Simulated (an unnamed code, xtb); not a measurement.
One start relaxed at several levels (xtb for GFN2-xTB, else the unnamed code in def2-TZVP; the unnamed code runs restricted): C3H8Ga2, drawn as C=[CH][GaH][CH2][GaH2].

```xyz
13

C      0.1633    -1.4261     0.4036
Ga     0.8248     0.2914    -0.3366
C     -0.5490     1.7557    -0.7640
C     -0.7293     2.0998    -2.0283
Ga     0.3330    -1.5377     2.3269
H     -0.8985    -1.5277     0.1013
H      0.7168    -2.2300    -0.1509
H      2.2969     0.5506    -0.6075
H     -1.0855     2.2031     0.0587
H     -1.4505     2.8720    -2.2806
H     -0.1713     1.6241    -2.8015
H      1.5543    -2.5569     2.8970
H     -1.0050    -2.1183     3.1818
```
Charge 0, spin multiplicity 1.

Bonds are judged by distance (1.2 times the sum of covalent radii, 1.32 for bridging hydrogen, 1.5 where pieces are held stiffly; atoms across a flat four-ring of two O, N, S or halogen bridges, and doubly bridged s-block atoms, are not joined).

| level | first stationary point | lowering from it (kcal/mol) | final structure | point group | C–C bonds (Å) | C–Ga bonds (Å) | C–H bonds (Å) | lowest mode (cm⁻¹) | rough cost (core-s, shared machine) |
|---|---|---|---|---|---|---|---|---|---|
| GFN2-xTB | minimum | 0.0 | same bonds | C1 | 1.329 | 2.016 to 2.041 | 1.083 to 1.101 | 22 | - |
| PBE | minimum | 0.0 | same bonds | C1 | 1.343 | 1.966 to 1.978 | 1.095 to 1.100 | 30 | 800 |
| PBE0 | minimum | 0.0 | same bonds | C1 | ___ | ___ | ___ | 30 | 1000 |

**Question.** Estimate the withheld PBE0 entries.

**Answer.** 
- PBE0, C–C bonds (Å): 1.334
- PBE0, C–Ga bonds (Å): 1.955 to 1.964
- PBE0, C–H bonds (Å): 1.088 to 1.094

The multiplicity was held at 1; other spin states were not compared, and one may lie lower.
GFN2-xTB: Another start of this set ends 40.5 kcal/mol lower at this level ([H][Ga]([Ga])[CH2]CC; C1).
PBE: Another start of this set ends 15.6 kcal/mol lower at this level ([CH2]1[CH2][GaH][CH2][GaH]1; C1).
PBE0: Another start of this set ends 17.2 kcal/mol lower at this level ([CH2]1[CH2][GaH][CH2][GaH]1; C1).
